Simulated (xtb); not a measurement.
Intended: C2H6OZn, charge +1, doublet, geometry from GFN2-xTB (such geometries of metal compounds can be far from the true shape) (a state made from the parent by changing its charge; the spin is typed, not shown lowest), GFN2-xTB run with xtb.

xtb was given this input:
```
$ xtb mol.xyz --gfn 2 --chrg 2 --uhf 1 --json

# file mol.xyz
10

Zn     0.66052758     0.07892966     0.31364256
C     -0.27977330    -0.97357347    -1.30584936
C     -1.66382522    -0.50934891    -1.22052085
H     -0.10309820    -2.01378381    -1.02993822
H      0.29217277    -0.62914423    -2.16804742
H     -1.78668687     0.55569570    -1.43614479
H     -2.17131394    -0.80146609    -0.29628646
H     -2.22781889    -1.02548261    -2.02047879
O     -0.27939928     1.10498785     1.32849314
H      0.07770294     1.60392264     2.07189514
```

Output, abridged:

```
   ID    Z sym.   atoms
    1   30 Zn     1
    2    6 C      2, 3
    3    1 H      4-8, 10
    4    8 O      9

           -------------------------------------------------
          |                Calculation Setup                |
           -------------------------------------------------

           -------------------------------------------------
          |                 G F N 2 - x T B                 |
           -------------------------------------------------

          ...................................................
          :                      SETUP                      :
          :.................................................:
          :  # basis functions                  22          :
          :  # atomic orbitals                  22          :
          :  # shells                           14          :
          :  # electrons                        20          :
          :  max. iterations                   250          :
          :  Hamiltonian                  GFN2-xTB          :
          :  restarted?                      false          :
          :  GBSA solvation                  false          :
          :  PC potential                    false          :
          :  electronic temp.          300.0000000     K    :
          :  accuracy                    1.0000000          :
          :  -> integral cutoff          0.2500000E+02      :
          :  -> integral neglect         0.1000000E-07      :
          :  -> SCF convergence          0.1000000E-05 Eh   :
          :  -> wf. convergence          0.1000000E-03 e    :
          :  Broyden damping             0.4000000          :
          :  net charge                          2          :
          :  unpaired electrons                  1          :
          ...................................................

 iter      E             dE          RMSdq      gap      omega  full diag
   1    -10.5817649 -0.105818E+02  0.842E+00    0.55       0.0  T
   2    -10.4861068  0.956581E-01  0.523E+00    1.27       1.0  T
   3    -10.6619235 -0.175817E+00  0.411E+00    0.74       1.0  T
   4    -10.8197513 -0.157828E+00  0.231E+00    0.70       1.0  T
   5    -10.8259891 -0.623783E-02  0.997E-01    0.88       1.0  T
   6    -10.8259691  0.199992E-04  0.656E-01    0.85       1.0  T
   7    -10.8269267 -0.957583E-03  0.270E-01    0.93       1.0  T
   8    -10.8271502 -0.223486E-03  0.570E-02    0.94       1.0  T
[...]
         :: total energy             -10.703979178288 Eh    ::
[...]
     5   1 H        0.924     0.256     0.856     1.446
     6   1 H        0.924     0.250     0.877     1.465
     7   1 H        0.924     0.253     0.864     1.454
     8   1 H        0.922     0.384     0.505     1.112
     9   8 O        1.542    -0.206    17.513     5.646
    10   1 H        0.806     0.467     0.378     0.965

 Mol. C6AA /au·bohr⁶  :        854.664705
 Mol. C8AA /au·bohr⁸  :      32891.596081
 Mol. α(0) /au        :         48.329949

Wiberg/Mayer (AO) data.
largest (>0.10) Wiberg bond orders for each atom

 ---------------------------------------------------------------------------
     #   Z sym  total        # sym  WBO       # sym  WBO       # sym  WBO
 ---------------------------------------------------------------------------
     1  30 Zn   1.792 --     9 O    1.226     2 C    0.357
     2   6 C    3.742 --     3 C    1.412     4 H    0.864     5 H    0.864
                             1 Zn   0.357     8 H    0.152
     3   6 C    3.927 --     2 C    1.412     6 H    0.854     7 H    0.846
                             8 H    0.600     9 O    0.112
     4   1 H    0.935 --     2 C    0.864
     5   1 H    0.935 --     2 C    0.864
     6   1 H    0.937 --     3 C    0.854
     7   1 H    0.936 --     3 C    0.846
     8   1 H    0.852 --     3 C    0.600     2 C    0.152
     9   8 O    2.252 --     1 Zn   1.226    10 H    0.766     3 C    0.112
    10   1 H    0.781 --     9 O    0.766
 ---------------------------------------------------------------------------

Topologies differ in total number of bonds
Writing topology from bond orders to xtbtopo.mol

molecular dipole:
                 x           y           z       tot (Debye)
 q only:       -2.265      -0.996      -1.995
   full:       -1.446      -1.182      -1.973       6.905
molecular quadrupole (traceless):
                xx          xy          yy          xz          yz          zz
 q only:       -0.592       5.976      -6.095      12.772      14.678       6.687
  q+dip:        0.056       6.566      -6.551      13.707      14.357       6.495
   full:        0.121       6.871      -6.509      13.940      13.801       6.388

           -------------------------------------------------
          | TOTAL ENERGY              -10.703979178288 Eh   |
          | GRADIENT NORM               0.086799100831 Eh/α |
          | HOMO-LUMO GAP               0.942049937891 eV   |
           -------------------------------------------------

normal termination of xtb
```

Question: What went wrong, and how is it mended?

Answer: The charge was typed as 2. The run ends without an error, but with the wrong result: -10.70398 Eh against -11.42798 Eh for the correct input (454.3 kcal/mol). Signs: gap 0.94 eV in place of 3.03 eV; gradient norm 0.087 Eh/bohr in place of 0.000 Eh/bohr. Mend: --chrg 1.
```diff
-$ xtb mol.xyz --gfn 2 --chrg 2 --uhf 1 --json
+$ xtb mol.xyz --gfn 2 --chrg 1 --uhf 1 --json
```
